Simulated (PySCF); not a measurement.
Input of a response calculation (the driver script's job line, then coordinates in Å):

```
{"job": {"kind": "uv", "xc": "PBE0", "basis": "def2-SVPD", "nstates": 6, "ntriplets": 2}, "charge": 0, "multiplicity": 1}
C      0.719896    -2.277574     1.397378
C      0.795173    -1.271533     0.745751
C      0.861818    -0.105172    -0.054545
C      1.695065     0.861593     0.236088
C      2.520235     1.818145     0.501738
C     -0.100272    -0.013089    -1.225169
C     -1.386148     0.593676    -0.689679
C     -2.322911    -0.395978    -0.051744
O     -1.607625     1.775695    -0.748219
H      0.666053    -3.150073     1.977037
H      3.518153     1.844461     0.091701
H      2.246934     2.635473     1.151011
H     -0.278648    -1.008013    -1.633057
H      0.318232     0.644283    -1.987738
H     -2.758630    -1.022359    -0.828921
H     -1.774525    -1.039745     0.633470
H     -3.119798     0.122239     0.474988
```

Output (SCF cycles cut):

```
converged SCF energy = -384.0322527325

Static polarisability (au): isotropic 100.761, principal 70.367 96.106 135.811

Singlet excitations
state   eV       nm        f      main configurations
  1   4.2772    289.9   0.01342   H->L 0.40, H-1->L 0.22, H->L+1 0.18
  2   5.0419    245.9   0.00374   H->L+1 0.43, H-1->L 0.22, H-1->L+1 0.15
  3   5.3912    230.0   0.14273   H->L 0.44, H->L+1 0.30, H-1->L+1 0.12
  4   5.4277    228.4   0.02322   H-2->L 0.60, H-1->L 0.18
  5   5.5902    221.8   0.01865   H-1->L 0.27, H-2->L 0.23, H->L+2 0.20
  6   5.8535    211.8   0.00005   H-3->L 0.76

Triplet excitations (Tamm-Dancoff, eV): 3.4615 3.8048
```

Theory: TDDFT PBE0/def2-SVPD, vertical, gas phase, core orbitals frozen in the response (PySCF 2.14.0, density-fitted response routines). The structure is a single GFN2-xTB conformer in the gas phase; no vibrational or solvent corrections.

What is the total energy of state 6 at this geometry?

-384.03225 + 0.21511 = -383.81714 hartree.

Give the mean polarisability in Å³.

100.76 au × 0.148185 = 14.93 Å³.

How much of the mean polarisability do the listed states account for?

The sum over states Σ f/ΔE² (ΔE in hartree) gives 5.31 au, 5% of the total; the rest comes from higher roots of the same response equations.

How many basis functions and electrons does this run hold?

247 basis functions for 64 electrons in 32 doubly occupied orbitals.

What share of the summed oscillator strength falls to the strongest level in this window?

State 3 at 230 nm: 0.1427 of 0.2018, or 71%.

Write the structure that the coordinates describe.

`C=C=C(C#C)CC(C)=O` (C8H8O), point group C1.

H and L stand for HOMO and LUMO.

Hardware: an AMD EPYC 9R45 with one thread, no GPU, on a shared host. Cost: 26 s of wall time (grids of density and orbitals included), 1.0 GiB resident at most.

Conformer computed: `[CH:1]#[C:2][C:3](=[C:4]=[CH2:5])[CH2:6][C:7]([CH3:8])=[O:9]`: C2–C3–C6–C7 87°, C3–C6–C7–C8 -84°.
